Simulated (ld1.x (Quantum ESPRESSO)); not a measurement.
## Mn (Z = 25): TM pseudisation with PBE, scalar-relativistic reference atom.

ld1.x (Quantum ESPRESSO) 7.5 input, shortened:

```
&input
   title='Mn', zed=25., rel=1, dft='PBE', iswitch=3,
   config='[Ar] 3d5 4s2 4p0'
 /
 &inputp
   pseudotype=2, tm=.true., lloc=0,
   nlcc=.true., new_core_ps=.true., rcore=1.00
 /
3
4P  2  1   0.00   0.00  3.60  3.60  0.0
3D  3  2   5.00   0.00  1.70  1.70  0.0
4S  1  0   2.00   0.00  2.15  2.15  0.0
 &test
   configts(1)='3d5 4s2 4p0'
 /
```

All-electron outer shells of the reference configuration (PBE, scalar-relativistic, ld1.x):

| shell | level (eV) | outermost node (bohr) | outermost maximum (bohr) |
| --- | --- | --- | --- |
| 3s | -85.88 | 0.34 | 0.74 |
| 3p | -54.59 | 0.31 | 0.75 |
| 3d | -6.77 | – | 0.76 |
| 4s | -5.11 | 1.05 | 2.51 |
| 4p | -1.37 | 1.16 | 3.43 |

Does this generation succeed?

No. ld1.x (Quantum ESPRESSO) 7.5 stopped with "run_pseudo: Errors in PS-KS equation": the pseudo-atom solver did not find the valence states with the expected number of nodes, which is the usual sign of a ghost state.

Cost: the run behind this lasted 0.27 s of wall time on one thread (processor not recorded).
